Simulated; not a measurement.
Consider the formal exchange of groups at the Se–B bond: `OB(O)[Se]C(F)(F)F` + `[CH3][ZnH]` → `[CH3][Zn][Se]C(F)(F)F` + `OBO`.

Isolated molecules relaxed with PBE0-D4/def2-TZVP; ΔE leaves out vibrations. CBS: MP2 limit from def2 TZ/QZ plus the TZ coupled-cluster correction, frozen cores. This one scheme is used for every species. DFT in def2-TZVPP. For Se outer-core shells are correlated without core-valence functions, which leaves a few kJ/mol of doubt a bond. Scalar relativity is left out up to krypton. Each species was taken in one conformer, which may not be the lowest.

(1) Is it downhill or uphill in electronic energy at CCSD(T)/CBS, and by how much? (Best estimate.)

(2) What do these levels give: PBE0-D4, ωB97X-V, CCSD(T)/def2-TZVPP, SCS-MP2/def2-QZVPP, HF/CBS(def2), CCSD/CBS(def2)? (Best estimate.)

Largest T1 diagnostic among the species: 0.014.

Answers

(1) The calculation gave: Downhill: ΔE = -75.6 kJ/mol.

(2) The calculation gave: PBE0-D4 -65.4, ωB97X-V -66.5, CCSD(T)/def2-TZVPP -64.6, SCS-MP2/def2-QZVPP -74.7, HF/CBS(def2) -91.2, CCSD/CBS(def2) -78.9 kJ/mol.

From PBE to PBE0 (25 % exact exchange), in def2-TZVPP and without D4, ΔE moves by −4.7 kJ/mol. In def2-TZVPP, CCSD(T) changes the Hartree–Fock value by +24.6 kJ/mol (the triples alone add +3.3 kJ/mol) and MP2 changes it by +23.4 kJ/mol.

Wall-clock times of runs on species here: PBE0-D4/def2-TZVP vibrational analysis (2 runs), 20 s to 3.2 min each. They ran on 2 to 4 threads of Arm Neoverse V2 (where recorded), plus one NVIDIA H100 GPU for one of the runs. Some shared hosts and GPUs; development build.
